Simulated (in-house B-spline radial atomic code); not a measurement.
Binding energies in neutral californium

NIST's tabulated ground configuration is [Rn] 5f10 7s2; each binding energy is the energy of the ion with one electron taken from that subshell, relaxed, less that of the parent. All numbers are computed (Dirac-Kohn-Sham B3LYP, spherical fractional occupations; Fermi nucleus of rms radius 5.84348 fm) with an all-electron radial atomic-structure program (B-spline basis), not measured. Energies include first-order Breit, QED and recoil terms.

Caution: exact exchange at fractional occupations of open shells leaves self-interaction of up to several eV.

```tsv
subshell	X-ray name	binding energy (eV)	-ε (eV)	relaxation (eV)
1s	K	135230	135281.1	-770.2
2s	L1	25944.3	25933.2	-141.4
2p1/2	L2	25148.7	25087.3	-190.2
2p3/2	L3	19900.3	19819.9	-149.5
3s	M1	6704.8	6694.5	-38.7
3p1/2	M2	6316.6	6301.6	-42.9
3p3/2	M3	5090	5065.6	-38.7
3d3/2	M4	4483.3	4445.5	-48.0
3d5/2	M5	4244.5	4204.7	-46.8
4s	N1	1784.1	1776.0	-15.3
4p1/2	N2	1602.5	1593.8	-15.5
4p3/2	N3	1272.7	1260.5	-15.2
4d3/2	N4	985.2	971.5	-15.5
4d5/2	N5	926.2	911.6	-15.5
4f5/2	N6	547.3	530.6	-16.6
4f7/2	N7	531.4	514.3	-16.7
5s	O1	413	407.8	-7.0
5p1/2	O2	338.2	333.0	-6.8
5p3/2	O3	254.7	248.3	-7.0
5d3/2	O4	144.3	137.9	-6.6
5d5/2	O5	132	125.3	-6.8
6s	P1	63.01	58.54	-4.81
6p1/2	P2	40.34	36.01	-4.55
6p3/2	P3	27.22	22.75	-4.52
5f	-	10.43	4.55	-5.74
7s	-	6.89	4.48	-2.43
```

Relaxation = -ε minus the binding energy without Breit, QED and recoil terms. With a density functional, K lines can miss by some tenths of a per cent, more in light atoms.

Emission lines follow as differences of binding energies, with λ = 12398.42 eV·Å / E:

```
 line          holes  energy (eV)  wavelength (Å)
 K-L3     1s → 2p3/2     115329.7          0.1075
 K-L2     1s → 2p1/2     110081.3         0.11263
 K-M3     1s → 3p3/2     130140.0         0.09527
L3-M5  2p3/2 → 3d5/2      15655.8         0.79194
L2-M4  2p1/2 → 3d3/2      20665.4         0.59996
L1-M3     2s → 3p3/2      20854.3         0.59453
L3-M1     2p3/2 → 3s      13195.5         0.93959
L2-N4  2p1/2 → 4d3/2      24163.5         0.51311
M5-N7  3d5/2 → 4f7/2       3713.1          3.3391
M4-N6  3d3/2 → 4f5/2       3936.0            3.15
```

Task: What screening constant σ does Moseley's law, E = (3/4)·13.6057 eV·(Z - σ)², need for K-L3?

Result: σ = -8.31.

Moseley's non-relativistic formula needs a falling, then negative, screening constant for heavy elements, because relativity binds the 1s electron more strongly than the formula allows.

Task: What does it cost to remove both a 3p3/2 and a 5p1/2 electron?

Result: 5451.5 eV, which is 23.32 eV more than the two single binding energies together.

Task: What does it cost to remove both a 2p1/2 and a 3p3/2 electron?

Result: 30374 eV, which is 134.9 eV more than the two single binding energies together.

Task: What does it cost to remove both a 1s and a 6s electron?

Result: 135310 eV, which is 14.1 eV more than the two single binding energies together.

Time and hardware: 40 timed runs behind this needed 1.4 to 1.9 s of wall time each (median 1.7 s), on one thread (processor not recorded).
